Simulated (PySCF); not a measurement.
# Sm(CH3)3: from a saddle point downhill

PySCF 2.14.0, RKS PBE0, Sm lcecp-1-SVP with ECP51, C def2-SVP, H def2-SVP; non-relativistic Hamiltonian with scalar-relativistic core potentials where named; density fitting; no spin-orbit coupling. Relaxed within the symmetry of its start, the geometry (C3h) is

```xyz
13

Sm    0.0000    0.0000    0.0000
C     2.4389   -0.0182    0.0000
H     2.8632    0.5123   -0.8781
H     2.8632    0.5123    0.8781
H     2.9042   -1.0236    0.0000
C    -1.2037    2.1213    0.0000
H    -1.8753    2.2235   -0.8781
H    -1.8753    2.2235    0.8781
H    -0.5656    3.0270    0.0000
C    -1.2352   -2.1031    0.0000
H    -0.9879   -2.7358   -0.8781
H    -0.9879   -2.7358    0.8781
H    -2.3386   -2.0033    0.0000
```

and its lowest harmonic modes are -90, -42, -42, -35, 99, 99 cm⁻¹ (negative: unstable). It was moved along the lowest mode and relaxed again, within the group C3 that the move left.

Q: Where does it end, and how much lower?

A: In C3, 0.166 eV lower, after 17 steps:
```xyz
13

Sm    0.0000    0.0000    0.8683
C     2.2322    0.0013   -0.0379
H     2.3068    0.7182   -0.8789
H     3.0251    0.2883    0.6817
H     2.5168   -0.9897   -0.4422
C    -1.1172    1.9325   -0.0379
H    -1.7753    1.6387   -0.8789
H    -1.7622    2.4756    0.6817
H    -0.4013    2.6745   -0.4422
C    -1.1150   -1.9338   -0.0379
H    -0.5314   -2.3568   -0.8789
H    -1.2629   -2.7639    0.6817
H    -2.1155   -1.6848   -0.4422
```

Q: How do the contacts change?

A: 
```csv
contact,saddle (Å),end (Å)
Sm1–C2 (CH3),2.439,2.409
Sm1–C6 (CH3),2.439,2.409
Sm1–C10 (CH3),2.439,2.409
```


Q: Is the end a minimum?

A: Yes; lowest modes 48, 52, 52, 84, 104, 104 cm⁻¹.

An lcecp potential fixes the number of 4f electrons, so in runs with it no electron can move into or out of that shell.

State: singlet in the valence, with the 4f electrons in the core potential.

Timing: 4 timed runs behind this (inputs of 13 atoms) took 42 s to 4.1 min of wall time each, on 2 threads of Arm Neoverse V2. The hosts were shared with other jobs.
